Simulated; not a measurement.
Harmonic frequencies (cm⁻¹) at PBE0-D4/def2-TZVP from the program: 148, 184, 330, 373, 397, 505, 516, 614, 732, 835, 1567, 1955, 2447, 3610, 3701.

Each molecule was computed in one conformer, which needn't be the lowest.

Task: Which molecule is it?
A. `[AlH]1[SiH2][PH]1`
B. `[NH2][AlH][SeH]`
C. `ClC1=C(Cl)C1`
D. `C#C[Se]BF`

Result: B.

Wall-clock times of runs on species here: PBE0-D4/def2-TZVP vibrational analysis (4 runs), 44 s to 2.8 min each. They ran on 2 threads of various Arm Neoverse and Intel Xeon processors. Shared hosts; development build.
